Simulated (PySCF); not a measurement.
A mixed set of molecules.

All values: CAM-B3LYP/def2-SVPD (PySCF) at GFN2-xTB geometries, gas phase, one conformer each. Core orbitals are frozen in the response; Δα² is half the sum of the squared differences of the principal polarisabilities. Dipoles and anisotropies that the point group forbids are given as zero.

Question: Rank by dipole moment, highest first.
A. `[CH3:1][S:2][c:3]1[cH:4][n:5][c:6]([CH:7]=[O:8])[n:9][n:10]1` with C1–S2–C3–C4 180°, N5–C6–C7–O8 180°
B. `[O:1]=[C:2]([Cl:3])[CH2:4][CH2:5][C:6](=[O:7])[Cl:8]` with O1–C2–C4–C5 -8°, C2–C4–C5–C6 -70°, C4–C5–C6–O7 -8° (succinyl chloride)
C. `[CH:1]#[C:2]/[CH:3]=[C:4](\[Cl:5])[CH:6]=[CH2:7]` with C3–C4–C6–C7 180°
D. `[O:1]=[C:2]=[P:3][CH2:4][SiH3:5]` with C2–P3–C4–Si5 -64°
E. `[CH2:1]1[CH2:2][O:3][CH2:4][O:5][CH2:6]1` with C6–C1–C2–O3 53°, C1–C2–O3–C4 -57°, C2–O3–C4–O5 60°, O3–C4–O5–C6 -60° (1,3-dioxane)
F. `[CH2:1]1[CH2:2][O:3][CH2:4][CH2:5][O:6]1` with O6–C1–C2–O3 -57°, C1–C2–O3–C4 57°, C2–O3–C4–C5 -57°, O3–C4–C5–O6 57° (1,4-dioxane)

Answer: A (4.95 D), B (4.10 D), E (2.20 D), D (1.99 D), C (1.37 D), F (0.00 D).

Question: Rank by polarisability anisotropy Δα, lowest first.
A. `[CH3:1][S:2][c:3]1[cH:4][n:5][c:6]([CH:7]=[O:8])[n:9][n:10]1` with C1–S2–C3–C4 180°, N5–C6–C7–O8 180°
B. `[O:1]=[C:2]([Cl:3])[CH2:4][CH2:5][C:6](=[O:7])[Cl:8]` with O1–C2–C4–C5 -8°, C2–C4–C5–C6 -70°, C4–C5–C6–O7 -8°
C. `[CH3:1][O:2]/[C:3](=[CH:4]\[Cl:5])[C:6](=[O:7])[Cl:8]` with C1–O2–C3–C4 -1°, O2–C3–C6–O7 -1°
D. `[CH2:1]1[CH2:2][O:3][CH2:4][O:5][CH2:6]1` with C6–C1–C2–O3 53°, C1–C2–O3–C4 -57°, C2–O3–C4–O5 60°, O3–C4–O5–C6 -60°
E. `[O:1]=[C:2]=[P:3][CH2:4][SiH3:5]` with C2–P3–C4–Si5 -64°
F. `[CH2:1]1[CH2:2][O:3][CH2:4][CH2:5][O:6]1` with O6–C1–C2–O3 -57°, C1–C2–O3–C4 57°, C2–O3–C4–C5 -57°, O3–C4–C5–O6 57° (1,4-dioxane)

Answer: D (1.09 Å³), F (1.48 Å³), E (4.07 Å³), B (6.04 Å³), C (7.03 Å³), A (13.52 Å³).

Question: Rank by HOMO–LUMO gap, lowest first.
A. `C1CCOCO1`
B. `O=C(Cl)CCC(=O)Cl`
C. `C#C/C=C(\Cl)C=C`
D. `C1COCCO1`
E. `CSc1cnc(C=O)nn1`
F. `CO/C(=C\Cl)C(=O)Cl`

Answer: E (6.93 eV), C (7.06 eV), F (7.55 eV), D (9.87 eV), B (10.09 eV), A (10.56 eV).

All values together:

```json
{"SMILES": "C1COCOC1", "formula": "C4H8O2", "μ (D)": "2.20", "HOMO (eV)": "-9.22", "LUMO (eV)": "1.35", "α (Å³)": "8.09", "Δα (Å³)": "1.09", "electrons": "48", "α per electron (Å³)": "0.169"}
{"SMILES": "C1COCCO1", "formula": "C4H8O2", "μ (D)": "0.00", "HOMO (eV)": "-8.44", "LUMO (eV)": "1.43", "α (Å³)": "8.14", "Δα (Å³)": "1.48", "electrons": "48", "α per electron (Å³)": "0.170"}
{"SMILES": "O=C(Cl)CCC(=O)Cl", "formula": "C4H4Cl2O2", "μ (D)": "4.10", "HOMO (eV)": "-10.33", "LUMO (eV)": "-0.24", "α (Å³)": "12.00", "Δα (Å³)": "6.04", "electrons": "78", "α per electron (Å³)": "0.154"}
{"SMILES": "CO/C(=C\\Cl)C(=O)Cl", "formula": "C4H4Cl2O2", "μ (D)": "3.16", "HOMO (eV)": "-8.71", "LUMO (eV)": "-1.17", "α (Å³)": "12.74", "Δα (Å³)": "7.03", "electrons": "78", "α per electron (Å³)": "0.163"}
{"SMILES": "C#C/C=C(\\Cl)C=C", "formula": "C6H5Cl", "μ (D)": "1.37", "HOMO (eV)": "-7.91", "LUMO (eV)": "-0.85", "α (Å³)": "14.02", "Δα (Å³)": "13.55", "electrons": "58", "α per electron (Å³)": "0.242"}
{"SMILES": "O=C=PC[SiH3]", "formula": "C2H5OPSi", "μ (D)": "1.99", "HOMO (eV)": "-7.77", "LUMO (eV)": "-0.86", "α (Å³)": "11.69", "Δα (Å³)": "4.07", "electrons": "54", "α per electron (Å³)": "0.216"}
{"SMILES": "CSc1cnc(C=O)nn1", "formula": "C5H5N3OS", "μ (D)": "4.95", "HOMO (eV)": "-8.57", "LUMO (eV)": "-1.63", "α (Å³)": "16.06", "Δα (Å³)": "13.52", "electrons": "80", "α per electron (Å³)": "0.201"}
```

Conformers: `[CH2:1]1[CH2:2][O:3][CH2:4][O:5][CH2:6]1` with C6–C1–C2–O3 53°, C1–C2–O3–C4 -57°, C2–O3–C4–O5 60°, O3–C4–O5–C6 -60°; `[CH2:1]1[CH2:2][O:3][CH2:4][CH2:5][O:6]1` with O6–C1–C2–O3 -57°, C1–C2–O3–C4 57°, C2–O3–C4–C5 -57°, O3–C4–C5–O6 57°; `[O:1]=[C:2]([Cl:3])[CH2:4][CH2:5][C:6](=[O:7])[Cl:8]` with O1–C2–C4–C5 -8°, C2–C4–C5–C6 -70°, C4–C5–C6–O7 -8°; `[CH3:1][O:2]/[C:3](=[CH:4]\[Cl:5])[C:6](=[O:7])[Cl:8]` with C1–O2–C3–C4 -1°, O2–C3–C6–O7 -1°; `[CH:1]#[C:2]/[CH:3]=[C:4](\[Cl:5])[CH:6]=[CH2:7]` with C3–C4–C6–C7 180°; `[O:1]=[C:2]=[P:3][CH2:4][SiH3:5]` with C2–P3–C4–Si5 -64°; `[CH3:1][S:2][c:3]1[cH:4][n:5][c:6]([CH:7]=[O:8])[n:9][n:10]1` with C1–S2–C3–C4 180°, N5–C6–C7–O8 180°.

How closely does the mean polarisability follow the number of electrons in this set?

The correlation coefficient is 0.74; α per electron runs from 0.154 to 0.242 Å³.

Cost: 7 timed runs behind this (TDDFT CAM-B3LYP/def2-SVPD; inputs of 10 to 15 atoms) took 19 s to 2.5 min of wall time each (median 47 s), on one thread of Arm Neoverse V1 or Intel Xeon at 2.5 GHz (where recorded). Some hosts were shared with other jobs.
